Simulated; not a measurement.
Program: an electronic-structure code.

The input (input.yaml):

```yaml
crystal:
  lattice:
    - [7.53, 0.0, 0.0]
    - [-3.765, 6.521171, 0.0]
    - [0.0, 0.0, 11.0]
  atoms:
    - { symbol: B, position: [-0.00623415, -0.01103557, 0.08578457] }
    - { symbol: "N", position: [0.215844, 0.09971849, 0.08599201] }
    - { symbol: B, position: [-0.00624727, 0.3220265, 0.08575365] }
    - { symbol: "N", position: [0.21585054, 0.43334105, 0.08587306] }
    - { symbol: B, position: [-0.00595567, 0.65563664, 0.08603922] }
    - { symbol: "N", position: [0.21609371, 0.76665432, 0.08523084] }
    - { symbol: B, position: [0.32711304, -0.01129431, 0.08594919] }
    - { symbol: "N", position: [0.54938186, 0.0996694, 0.08592166] }
    - { symbol: B, position: [0.32500824, 0.32111268, 0.08960759] }
    - { symbol: "N", position: [0.54941578, 0.43335235, 0.09276187], spin: 0.07 }
    - { symbol: B, position: [0.3271137, 0.65565077, 0.08584701] }
    - { symbol: "N", position: [0.54939116, 0.76691172, 0.08578406] }
    - { symbol: B, position: [0.66070607, -0.01102547, 0.08567723] }
    - { symbol: "N", position: [0.88272128, 0.0999744, 0.08582572] }
    - { symbol: B, position: [0.66161539, 0.32108197, 0.08988781] }
    - { symbol: "N", position: [0.88304497, 0.43334813, 0.08609401] }
    - { symbol: B, position: [0.66163592, 0.65779175, 0.0896087] }
    - { symbol: "N", position: [0.88303341, 0.76690431, 0.08606859] }
    - { symbol: Au, position: [0.5501783, 0.43213418, 0.3262934], spin: 0.26 }
magnetization:
  spin_polarized: true
basis:
  ecutwfc: 420.0
kpoints:
  mp_grid: { grid: [2, 2, 1] }
hamiltonian:
  xc: pbe
scf:
  occupations: { method: gaussian, width: 0.05 }
  lower_state_search: "off"
  max_iter: 74
neb:
  images: 2
  f_tol: 0.05
  max_iterations: 8
  order_check: false
  climbing: false
  final_atoms:
    - { symbol: B, position: [-0.00595566, -0.01103001, 0.08603922] }
    - { symbol: "N", position: [0.21609372, 0.09998767, 0.08523084] }
    - { symbol: B, position: [-0.00623414, 0.32229778, 0.08578457] }
    - { symbol: "N", position: [0.21584401, 0.43305184, 0.08599201] }
    - { symbol: B, position: [-0.00624726, 0.65535985, 0.08575365] }
    - { symbol: "N", position: [0.21585055, 0.7666744, 0.08587306] }
    - { symbol: B, position: [0.32711371, -0.01101588, 0.08584701] }
    - { symbol: "N", position: [0.54939117, 0.10024507, 0.08578406] }
    - { symbol: B, position: [0.32711305, 0.32203904, 0.08594919] }
    - { symbol: "N", position: [0.54938187, 0.43300275, 0.08592166] }
    - { symbol: B, position: [0.32500825, 0.65444603, 0.08960759] }
    - { symbol: "N", position: [0.54941579, 0.7666857, 0.09276187] }
    - { symbol: B, position: [0.66163593, -0.0088749, 0.0896087] }
    - { symbol: "N", position: [0.88303342, 0.10023766, 0.08606859] }
    - { symbol: B, position: [0.66070608, 0.32230788, 0.08567723] }
    - { symbol: "N", position: [0.88272129, 0.43330775, 0.08582572] }
    - { symbol: B, position: [0.6616154, 0.65441532, 0.08988781] }
    - { symbol: "N", position: [0.88304498, 0.76668148, 0.08609401] }
    - { symbol: Au, position: [0.55017831, 0.76546753, 0.3262934] }
  optimiser: bfgs
```

Command:

```bash
$ dft run input.yaml --threads 2 --pin off --max-ram 5120MiB --backend cpu --events-out ev --progress --plain --runs-dir out
```

Task: Does this input run?

Result: The program refused the input.

```
Error: YAML parse error: error: line 64 column 14: unknown variant `bfgs`, expected one of quadratic_models, fire, lbfgs
  --> <input>:64:14
   |
62 |     - { symbol: "N", position: [0.88304498, 0.76668148, 0.08609401] }
63 |     - { symbol: Au, position: [0.55017831, 0.76546753, 0.3262934] }
64 |   optimiser: bfgs
   |              ^ unknown variant `bfgs`, expected one of quadratic_models, fire, lbfgs
65 | checkpoint: { write: ck, compress: false, write_wavefunctions: false, write_ev…
```

Timing: the PBE path search behind this (19 atoms in its input) lasted 0.02 s of wall time on 2 threads of Intel Xeon 6975P-C (Granite Rapids). The host was shared, so the time is rough. The program was a development build.
